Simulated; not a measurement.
Consider the redistribution: `FB(Cl)Br` + `CC1BO1` → `CB(Cl)Br` + `FC1BO1`.

Calculated with an electronic-structure code (gas phase, PBE0-D4/def2-TZVP geometries, no zero-point term in ΔE). CCSD(T)/CBS is the MP2 limit (def2-TZVPP, def2-QZVPP) plus CCSD(T) − MP2 in def2-TZVPP, frozen cores. Functionals use def2-TZVPP. For Br outer-core shells are correlated without core-valence functions, which leaves a few kJ/mol of doubt a bond. Scalar relativity is left out up to krypton.

`FB(Cl)Br`:

```xyz
4

F    -0.028    1.016   -1.000
B    -0.005    0.059   -0.107
Cl   -0.096   -1.595   -0.627
Br    0.129    0.520    1.734
```

`CC1BO1`:

Cartesian coordinates in Å:
```
C -0.029 0.609 0.958
C 0.470 -0.163 -0.222
B -0.377 -0.599 -1.397
O -0.203 -1.498 -0.435
H 0.383 1.622 0.928
H -1.118 0.691 0.959
H 0.282 0.149 1.901
H 1.552 -0.277 -0.267
H -0.960 -0.535 -2.426
```

`CB(Cl)Br`:

```xyz
7

C     0.621    0.415   -0.180
B    -0.641   -0.377    0.249
Cl   -1.579    0.053    1.656
Br   -1.224   -1.885   -0.783
H     0.866    1.232    0.498
H     1.480   -0.260   -0.254
H     0.476    0.821   -1.187
```

`FC1BO1`:

Cartesian coordinates in Å:
```
F -0.576 0.097 -1.612
C -0.392 0.370 -0.300
B 0.723 -0.290 0.472
O -0.506 -0.814 0.537
H -1.048 1.177 0.011
H 1.799 -0.541 0.892
```

| level | ΔE (kJ/mol) |
| --- | --- |
| PBE-D4 | 142.1 |
| PBE0-D4 | 144.8 |
| BHLYP-D4 | 151.5 |
| r2SCANh | 149.2 |

Question: What does CCSD(T)/CBS give? (Estimate.)

Answer: Computed: +151.5 kJ/mol. The listed levels differ from it by -9.4, -6.7, 0.0, -2.3 kJ/mol.

Largest T1 diagnostic among the species: 0.016.

From BLYP to BHLYP (50 % exact exchange), in def2-TZVPP and without D4, ΔE moves by +5.0 kJ/mol. At CCSD(T), def2-SVP lies +8.6 kJ/mol from the extrapolated value and def2-TZVPP +0.8 kJ/mol. Leaving LDA and LC-ωPBE aside and taking each functional with its dispersion term where it has one, the values, not all of them listed here, spread over 10.7 kJ/mol, from PBE-D4 to B2PLYP.

CCSD(T)/CBS has its own doubt, a few kJ/mol and more with outer-core shells, so smaller differences from it don't rank the levels.

Wall-clock times of runs on species here (4 to 9 atoms): LC-wPBE/def2-TZVPP single point (3 runs), 1.6 to 5 s each; PBE0-D4/def2-TZVPP single point (4 runs), 1.6 to 4.9 s each; BHLYP-D4/def2-TZVPP single point (4 runs), 1.8 to 5.5 s each; MP2/def2-QZVPP single point (3 runs), 9.5 to 14 s each; PBE0-D4/def2-TZVP relaxation (4 runs), 15 to 39 s each; PBE0-D4/def2-TZVP vibrational analysis (4 runs), 50 s to 3.1 min each. They ran on 2 threads of Arm Neoverse V1 or Arm Neoverse V2 (where recorded). Some hosts were shared, and the program was a development build.
